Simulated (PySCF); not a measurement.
Ru(Cp)2 (C10H10Ru), SMILES [Ru+2].c1[cH-]ccc1.c1cc[cH-]c1 (of its parts, which are bonded in the computed structure), neutral, multiplicity 1.

Geometry optimised at B3LYP-D3(BJ)/def2-SVP. The multiplicity is an assumed one; other spin states were not compared. The isomer is the one that the SMILES or the coordinates give; other isomers of the formula were not compared. The def2 effective core potentials stand for the cores of Ru; spin–orbit coupling is left out.

The numbers are results of TDA-B3LYP/def2-SVP in PySCF, not measurements.

Vertical excitations; the highest root listed may be one member of a degenerate set.  State labels are in the subgroup C2v.

```tsv
state	symmetry	energy (eV)	λ (nm)	f	main pairs
S1	A2	3.78	328	0.000	HOMO→LUMO, HOMO−1→LUMO+1 (degenerate set)
S2	B2	3.78	328	0.000	HOMO→LUMO+1, HOMO−1→LUMO (degenerate set)
S3	A2	3.81	326	0.000	HOMO−2→LUMO (degenerate set)
S4	B2	3.81	326	0.000	HOMO−2→LUMO+1 (degenerate set)
S5	A2	4.45	278	0.000	HOMO−1→LUMO+1, HOMO→LUMO, HOMO−2→LUMO (degenerate set)
S6	B2	4.45	278	0.000	HOMO→LUMO+1, HOMO−1→LUMO, HOMO−2→LUMO+1 (degenerate set)
T1	A2	3.33	372	0	HOMO−2→LUMO, HOMO→LUMO, HOMO−1→LUMO+1 (degenerate set)
T2	B2	3.33	372	0	HOMO−2→LUMO+1, HOMO→LUMO+1, HOMO−1→LUMO (degenerate set)
```
Triplets are in the Tamm–Dancoff approximation.
